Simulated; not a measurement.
Results of a calculation; reference values are marked as such.
Fr LXVI, 22 electrons, occupied as [Ar] 3d4. Level of theory: scalar-relativistic Kohn-Sham, r2SCAN, spin-polarised, spherical densities, finite nucleus; open shells are filled with parallel spins first (spin-orbit coupling, left out, can overturn this in heavy ions); meta-GGA in the generalised Kohn-Sham scheme; Fermi nuclear charge, rms radius 5.6951 fm (a radial shooting solver on a logarithmic mesh with Libxc functionals).

Normalised radial functions P(r) = r R(r), r in bohr:

r	3s down	3d down
0.00169	0.7025	0.0004
0.002097	0.7938	0.0006
0.002603	0.8863	0.0011
0.00323	0.9743	0.0020
0.004009	1.0494	0.0035
0.004976	1.0997	0.0062
0.006176	1.1095	0.0110
0.007665	1.0591	0.0194
0.009513	0.9267	0.0338
0.01171	0.7020	0.0574
0.01454	0.3545	0.0981
0.01804	-0.1062	0.1652
0.02239	-0.6464	0.2724
0.02779	-1.1881	0.4378
0.03449	-1.6032	0.6811
0.0428	-1.7268	1.0179
0.05312	-1.4046	1.4479
0.06593	-0.5748	1.9374
0.08118	0.5926	2.3915
0.1007	1.8620	2.7240
0.125	2.7370	2.7797
0.1552	2.8751	2.4773
0.1926	2.2935	1.8672
0.239	1.3803	1.1439
0.2967	0.6043	0.5417
0.3682	0.1816	0.1865
0.457	0.0346	0.0432

3s down: eigenvalue -8824.8 eV, 2 radial nodes at r = 0.0172, 0.0734 bohr, <r> = 0.154 bohr, 90 % of the charge inside 0.224 bohr. 3d down (empty): eigenvalue -7311.0 eV, 0 radial nodes, <r> = 0.138 bohr, 90 % of the charge inside 0.211 bohr.

Time and hardware: the run behind this took 0.12 s on one thread (processor not recorded).
